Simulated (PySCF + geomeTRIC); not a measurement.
Computed with PBE0-D4/def2-TZVP in PySCF + geomeTRIC. fastk is a local helper that only speeds up exchange builds. No frequencies were computed at this level.

```python
import json, numpy as np
from pyscf import gto, dft
from fastk import lowrank_exchange
atoms = """
C     -1.398656    -0.265816     0.267232
C     -0.422884     0.691980    -0.344584
C      0.901436     0.562482    -0.335383
N      1.627202    -0.431057     0.306818
H     -2.321643    -0.281983    -0.309296
H     -1.000307    -1.279215     0.302910
H     -1.646860     0.031481     1.287558
H     -0.848099     1.569436    -0.806539
H      1.521919     1.316043    -0.801533
H      2.502485    -0.670744    -0.132942
H      1.085405    -1.242605     0.565758
"""
def scf(charge, spin, dm0=None):
    mol = gto.M(atom=atoms, basis='def2-tzvp', ecp={}, charge=charge, spin=spin, verbose=3, max_memory=5040)
    mf = dft.KS(mol, xc='pbe0').density_fit(auxbasis="def2-universal-jkfit")
    mf.disp = 'd4'
    mf.grids.level = 3
    mf.conv_tol = 1e-8
    mf.max_cycle = 60
    mf.kernel(dm0)
    if not mf.converged:
        mf = mf.newton().run(mf.mo_coeff, mf.mo_occ).undo_soscf()
    return mf
mf = scf(0, 0)
from pyscf.geomopt.geometric_solver import kernel as optimize
path = []
done, mol = optimize(mf, maxsteps=80, assert_convergence=False, callback=lambda env: path.append((env["energy"], bool(env["g_scanner"].converged))))
res = dict(converged=bool(done and path[-1][1]), energy=path[-1][0], path=[e for e, c in path], xyz=mol.atom_coords(unit="Angstrom").tolist(), nao=mol.nao)
json.dump(res, open("result.json", "w"))
```

Output:

```
converged SCF energy = -173.122398780781
Geometry optimization cycle 1
converged SCF energy = -173.122398779929
cycle 1: E = -173.12239878  dE = -173.122  norm(grad) = 0.0148675
Geometry optimization cycle 2
converged SCF energy = -173.1226681049
cycle 2: E = -173.122668105  dE = -0.000269325  norm(grad) = 0.00750102
Geometry optimization cycle 3
converged SCF energy = -173.122612212742
cycle 3: E = -173.122612213  dE = 5.58922e-05  norm(grad) = 0.00730651
Geometry optimization cycle 4
converged SCF energy = -173.122739368336
cycle 4: E = -173.122739368  dE = -0.000127156  norm(grad) = 0.000655194
Geometry optimization cycle 5
converged SCF energy = -173.12273374962
cycle 5: E = -173.12273375  dE = 5.61872e-06  norm(grad) = 0.00128555
Geometry optimization cycle 6
converged SCF energy = -173.122740403386
cycle 6: E = -173.122740403  dE = -6.65377e-06  norm(grad) = 0.000647994
Geometry optimization cycle 7
converged SCF energy = -173.122742140778
cycle 7: E = -173.122742141  dE = -1.73739e-06  norm(grad) = 0.000339358
Geometry optimization cycle 8
converged SCF energy = -173.122742868395
cycle 8: E = -173.122742868  dE = -7.27618e-07  norm(grad) = 0.000250296
Geometry optimization cycle 9
converged SCF energy = -173.122744830913
cycle 9: E = -173.122744831  dE = -1.96252e-06  norm(grad) = 0.000342917
Geometry optimization cycle 10
converged SCF energy = -173.122746026253
cycle 10: E = -173.122746026  dE = -1.19534e-06  norm(grad) = 0.00048707
Geometry optimization cycle 11
converged SCF energy = -173.122748334338
cycle 11: E = -173.122748334  dE = -2.30808e-06  norm(grad) = 0.000644648
Geometry optimization cycle 12
converged SCF energy = -173.12275099539
cycle 12: E = -173.122750995  dE = -2.66105e-06  norm(grad) = 0.000609638
Geometry optimization cycle 13
converged SCF energy = -173.122753135956
cycle 13: E = -173.122753136  dE = -2.14057e-06  norm(grad) = 0.000370775
Geometry optimization cycle 14
converged SCF energy = -173.122753753809
cycle 14: E = -173.122753754  dE = -6.17853e-07  norm(grad) = 9.21182e-05
Geometry optimization cycle 15
converged SCF energy = -173.122753824725
cycle 15: E = -173.122753825  dE = -7.09156e-08  norm(grad) = 2.61584e-05
Geometry optimization cycle 16
converged SCF energy = -173.122753833754
cycle 16: E = -173.122753834  dE = -9.02915e-09  norm(grad) = 4.83945e-05
<class 'geometric.internal.Distance'> : 10
<class 'geometric.internal.Angle'> : 13
<class 'geometric.internal.OutOfPlane'> : 2
<class 'geometric.internal.Dihedral'> : 14
<class 'geometric.internal.TranslationX'> : 1
<class 'geometric.internal.TranslationY'> : 1
<class 'geometric.internal.TranslationZ'> : 1
<class 'geometric.internal.RotationA'> : 1
<class 'geometric.internal.RotationB'> : 1
<class 'geometric.internal.RotationC'> : 1
Step    0 : Gradient = 4.483e-03/9.087e-03 (rms/max) Energy = -173.1223987799
Step    1 : Displace = 1.489e-02/3.102e-02 (rms/max) Trust = 1.000e-01 (=) Grad = 2.262e-03/5.054e-03 (rms/max) E (change) = -173.1226681049 (-2.693e-04) Quality = 0.910
Step    2 : Displace = 2.362e-02/4.195e-02 (rms/max) Trust = 1.414e-01 (+) Grad = 2.203e-03/4.166e-03 (rms/max) E (change) = -173.1226122127 (+5.589e-05) Quality = -0.395
Step    3 : Displace = 1.270e-02/2.353e-02 (rms/max) Trust = 1.181e-02 (-) Grad = 1.975e-04/2.767e-04 (rms/max) E (change) = -173.1227393683 (-1.272e-04) Quality = 1.013
Step    4 : Displace = 9.469e-03/1.705e-02 (rms/max) Trust = 1.670e-02 (+) Grad = 3.876e-04/8.162e-04 (rms/max) E (change) = -173.1227337496 (+5.619e-06) Quality = -1.106
Step    5 : Displace = 4.573e-03/8.227e-03 (rms/max) Trust = 4.734e-03 (x) Grad = 1.954e-04/3.909e-04 (rms/max) E (change) = -173.1227404034 (-1.035e-06) Quality = 0.292
Step    6 : Displace = 2.046e-03/3.169e-03 (rms/max) Trust = 4.734e-03 (=) Grad = 1.023e-04/2.143e-04 (rms/max) E (change) = -173.1227421408 (-1.737e-06) Quality = 1.077
Step    7 : Displace = 1.314e-03/2.316e-03 (rms/max) Trust = 6.695e-03 (+) Grad = 7.547e-05/1.593e-04 (rms/max) E (change) = -173.1227428684 (-7.276e-07) Quality = 1.593
Step    8 : Displace = 6.361e-03/1.111e-02 (rms/max) Trust = 9.469e-03 (+) Grad = 1.034e-04/2.323e-04 (rms/max) E (change) = -173.1227448309 (-1.963e-06) Quality = 1.129
Step    9 : Displace = 5.589e-03/1.041e-02 (rms/max) Trust = 1.339e-02 (+) Grad = 1.469e-04/3.578e-04 (rms/max) E (change) = -173.1227460263 (-1.195e-06) Quality = 1.272
Step   10 : Displace = 1.218e-02/2.305e-02 (rms/max) Trust = 1.894e-02 (+) Grad = 1.944e-04/4.967e-04 (rms/max) E (change) = -173.1227483343 (-2.308e-06) Quality = 1.202
Step   11 : Displace = 1.394e-02/2.657e-02 (rms/max) Trust = 2.678e-02 (+) Grad = 1.838e-04/4.799e-04 (rms/max) E (change) = -173.1227509954 (-2.661e-06) Quality = 1.314
Step   12 : Displace = 1.065e-02/2.036e-02 (rms/max) Trust = 3.787e-02 (+) Grad = 1.118e-04/2.751e-04 (rms/max) E (change) = -173.1227531360 (-2.141e-06) Quality = 1.353
Step   13 : Displace = 2.066e-03/3.723e-03 (rms/max) Trust = 5.356e-02 (+) Grad = 2.777e-05/6.249e-05 (rms/max) E (change) = -173.1227537538 (-6.179e-07) Quality = 1.290
Step   14 : Displace = 1.304e-03/2.417e-03 (rms/max) Trust = 7.575e-02 (+) Grad = 7.887e-06/1.481e-05 (rms/max) E (change) = -173.1227538247 (-7.092e-08) Quality = 1.536
Step   15 : Displace = 4.118e-04/7.207e-04 (rms/max) Trust = 1.071e-01 (+) Grad = 1.459e-05/2.977e-05 (rms/max) E (change) = -173.1227538338 (-9.029e-09) Quality = 1.083
Converged! =D
```

Cost: very roughly 3 core-minutes.
